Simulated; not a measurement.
Isolated molecules relaxed with PBE0-D4/def2-TZVP; ΔE leaves out vibrations. CCSD(T)/CBS is the MP2 limit (def2-TZVPP, def2-QZVPP) plus CCSD(T) − MP2 in def2-TZVPP, frozen cores. Functionals use def2-TZVPP. B3LYP here is the variant with VWN-RPA as its local correlation; programs differ in this. One conformer a species, not always the lowest. Close contacts that the SMILES don't draw, and that count in the energies: Cl···Al 2.53 Å in `[AlH2][SiH2][SiH2]Cl`.

Reaction (redistribution): `[AlH2][SiH2][SiH2]Cl` + `O[SiH2]S[SiH2]F` → `O[SiH2][SiH2][SiH2]Cl` + `F[SiH2][S][AlH2]`

| level | ΔE (kJ/mol) |
| --- | --- |
| PBE | -12.7 |
| B3LYP | -26.3 |
| HF/def2-TZVPP | -39.3 |
| CCSD/CBS(def2) | -19.8 |

(1) What does CCSD(T)/CBS give? (An estimate is asked.)

Largest T1 diagnostic among the species: 0.012.

Answers

(1) The calculation gave: -15.7 kJ/mol. The listed levels differ from it by 3.0, -10.6, -23.6, -4.1 kJ/mol.

In def2-TZVPP, CCSD(T) changes the Hartree–Fock value by +23.8 kJ/mol (the triples alone add +4.1 kJ/mol) and MP2 changes it by +25.0 kJ/mol. The D4 term adds +7.6 kJ/mol with B3LYP and +3.7 kJ/mol with PBE0; it sums over pairs of atoms, weighted by their polarisabilities, and B3LYP, whose exchange is more repulsive, gets the larger term.

CCSD(T)/CBS has its own doubt, a few kJ/mol and more with outer-core shells, so smaller differences from it don't rank the levels.

Wall-clock times of runs on species here (8 to 12 atoms): PBE0-D4/def2-TZVPP single point (4 runs), 3.5 to 5.5 s each; MP2/def2-QZVPP single point (4 runs), 20 to 30 s each; PBE0-D4/def2-TZVP vibrational analysis (3 runs), 2.2 to 3.6 min each; CCSD(T)/def2-TZVPP single point (4 runs), 76 s to 6.7 min each. They ran on 2 to 4 threads of various Arm Neoverse and Intel Xeon processors. The hosts were shared, so the times are rough. The program was a development build.
